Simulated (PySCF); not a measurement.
pent-1-ene (C5H10), SMILES C=CCCC. Atoms are numbered in the order given.

```xyz
15

C     -2.3345    -0.1849    -0.1951
C     -1.0907     0.2177    -0.4702
C     -0.0860     0.6753     0.5496
C      1.1331    -0.2554     0.6936
C      1.9830    -0.3829    -0.5707
H     -2.7177    -0.1929     0.8312
H     -3.0182    -0.5178    -0.9810
H     -0.7560     0.2089    -1.5151
H     -0.5830     0.7762     1.5288
H      0.2755     1.6842     0.2737
H      0.7819    -1.2539     1.0072
H      1.7619     0.1235     1.5179
H      2.3371     0.6038    -0.9147
H      1.4189    -0.8401    -1.3990
H      2.8701    -1.0109    -0.3924
```

The structure is a stationary point at B3LYP-D3(BJ)/def2-SVP. Other conformers were not sampled.

The numbers are results of CAM-B3LYP/def2-TZVP run with PySCF, not measurements.

Atomic charges (e):

| atom | IAO | meta-Löwdin |
|---|---|---|
| C1 | -0.32 | -0.27 |
| C2 | -0.12 | -0.09 |
| C3 | -0.25 | -0.19 |
| C4 | -0.23 | -0.17 |
| C5 | -0.41 | -0.32 |
| H6 | 0.14 | 0.11 |
| H7 | 0.14 | 0.12 |
| H8 | 0.13 | 0.11 |
| H9 | 0.13 | 0.10 |
| H10 | 0.13 | 0.10 |
| H11 | 0.13 | 0.10 |
| H12 | 0.13 | 0.10 |
| H13 | 0.13 | 0.10 |
| H14 | 0.13 | 0.10 |
| H15 | 0.14 | 0.11 |

Task: Give the Mayer and Wiberg (Löwdin basis) orders of the bonds. (The exact figures need the calculation; the answer reports its results.)

Result: 
```csv
bond,Mayer,Wiberg
C1–C2,1.93,2.19
C2–C3,0.95,1.23
C3–C4,0.95,1.20
C4–C5,0.96,1.29
C1–H6,0.97,0.89
C1–H7,0.97,0.90
C2–H8,0.96,0.83
C3–H9,0.98,0.84
C3–H10,0.98,0.83
C4–H11,0.97,0.85
C4–H12,0.98,0.85
C5–H13,0.98,0.91
C5–H14,0.98,0.91
C5–H15,0.98,0.91
```
